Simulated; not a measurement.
At, configuration [Hg] 6p5.

Calculated with a radial shooting solver on a logarithmic mesh with Libxc functionals: scalar-relativistic Kohn-Sham, TASK exchange with Perdew-Wang LDA correlation, spin-polarised, spherical densities, finite nucleus; open shells are filled with parallel spins first (spin-orbit coupling, left out, can overturn this in heavy ions); meta-GGA in the generalised Kohn-Sham scheme; Fermi nuclear charge, rms radius 5.5391 fm.

Energy parts (eV):
part                       energy
total                  -622065.53
kinetic                 710166.32
electron-nucleus      -1558417.92
Hartree                 237303.74
exchange-correlation    -11117.67

Orbitals (lengths in bohr, moments of r in powers of bohr; <r^-3> diverges for s and p1/2; r(max) is where P^2 peaks):
\begin{tabular}{lrrrrrr}
orbital & occ. & eigenvalue (eV) & r(max) & <r> & <r^-3> & <r^2> \\ \hline
1s up & 1 & -95981.20 & 0.009303 & 0.01530 & - & 0.0003256 \\
1s down & 1 & -95981.18 & 0.009303 & 0.01530 & - & 0.0003256 \\
2s up & 1 & -17442.18 & 0.05434 & 0.06434 & - & 0.004916 \\
2s down & 1 & -17442.17 & 0.05434 & 0.06434 & - & 0.004916 \\
2p up & 3 & -14839.81 & 0.04556 & 0.05886 & 34160 & 0.004241 \\
2p down & 3 & -14839.79 & 0.04556 & 0.05886 & 34160 & 0.004241 \\
3s up & 1 & -4270.861 & 0.1533 & 0.1660 & - & 0.03155 \\
3s down & 1 & -4270.850 & 0.1533 & 0.1660 & - & 0.03155 \\
3p up & 3 & -3530.279 & 0.1542 & 0.1686 & 8056 & 0.03298 \\
3p down & 3 & -3530.265 & 0.1542 & 0.1686 & 8056 & 0.03298 \\
3d up & 5 & -2805.601 & 0.1257 & 0.1529 & 951.9 & 0.02736 \\
3d down & 5 & -2805.587 & 0.1257 & 0.1529 & 951.9 & 0.02736 \\
4s up & 1 & -1014.308 & 0.3437 & 0.3637 & - & 0.1493 \\
4s down & 1 & -1014.283 & 0.3437 & 0.3637 & - & 0.1493 \\
4p up & 3 & -770.5831 & 0.3638 & 0.3887 & 2029 & 0.1717 \\
4p down & 3 & -770.5561 & 0.3638 & 0.3887 & 2029 & 0.1717 \\
4d up & 5 & -497.5208 & 0.3686 & 0.4066 & 214.4 & 0.1907 \\
4d down & 5 & -497.4894 & 0.3686 & 0.4066 & 214.4 & 0.1907 \\
4f up & 7 & -198.0976 & 0.3278 & 0.4178 & 45.01 & 0.2073 \\
4f down & 7 & -198.0619 & 0.3278 & 0.4178 & 45.01 & 0.2073 \\
5s up & 1 & -192.4232 & 0.7375 & 0.7913 & - & 0.7016 \\
5s down & 1 & -192.3517 & 0.7376 & 0.7914 & - & 0.7017 \\
5p up & 3 & -121.3027 & 0.8204 & 0.8975 & 414.4 & 0.9077 \\
5p down & 3 & -121.2450 & 0.8205 & 0.8974 & 414.3 & 0.9073 \\
5d up & 5 & -41.3951 & 0.9629 & 1.125 & 31.53 & 1.459 \\
5d down & 5 & -41.2429 & 0.9626 & 1.122 & 31.69 & 1.449 \\
6s up & 1 & -21.2839 & 1.725 & 1.978 & - & 4.431 \\
6s down & 1 & -20.6635 & 1.718 & 1.976 & - & 4.431 \\
6p up & 3 & -7.5524 & 2.166 & 2.575 & 43.75 & 7.575 \\
6p down & 2 & -6.7585 & 2.159 & 2.587 & 44.06 & 7.679 \\
\end{tabular}

The highest occupied level is 6p down at -6.758 eV. The electron density at the nucleus is 3.826e+06 e/bohr^3 (large components only). For comparison, the ionisation energy in NIST's Atomic Spectra Database is 9.318 eV (measured). In exact Kohn-Sham theory the highest level is minus the ionisation energy, but local and semilocal functionals leave it too shallow, through self-interaction and a potential that decays too fast; potentials with the right tail come closer. The spin density at the nucleus is -7.580 e/bohr^3 (1s -1.995, 2s 0.098, 3s 0.169, 4s -0.002, 5s 1.188, 6s -7.038). The density falls to 0.001 e/bohr^3 at r = 4.59 bohr.

Cost: the calculation behind this took 0.39 s on one thread (processor not recorded).
